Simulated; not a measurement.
Values are calculated unless marked as measured or tabulated.
Polarisability of the polonium ion Po4+, [Hg], at imaginary frequency. Code: a radial shooting solver on a logarithmic mesh with Libxc functionals. Model: scalar-relativistic Kohn-Sham, LDA (Slater exchange, Perdew-Wang correlation), spin-polarised, spherical densities, finite nucleus; Fermi nuclear charge, rms radius 5.5628 fm. Response by self-consistent Sternheimer equations with the Hartree and adiabatic LDA kernel, the relativistic mass of each level held fixed and spin-orbit coupling left out.

w (hartree)  alpha1(iw) (bohr^3)  alpha2(iw) (bohr^5)
0.00266                    7.149                16.05
0.0143                     7.147                16.05
0.0360                     7.133                16.04
0.0697                     7.090                16.00
0.118                      6.982                15.91
0.186                      6.755                15.70
0.280                      6.335                15.27
0.413                      5.662                14.47
0.605                      4.753                13.05
0.892                      3.726                10.85
1.35                       2.719                7.998
2.12                       1.788                5.059
3.59                      0.9723                2.633
6.94                      0.3859               0.9925
17.5                     0.09571               0.1978

Static values: alpha1 = 7.149 bohr^3 (1.059 angstrom^3; uncoupled 13.38), alpha2 = 16.05 bohr^5, alpha3 = 87.13 bohr^7.

Timing: the calculation behind this took 1.9 s of wall time on one thread (processor not recorded).
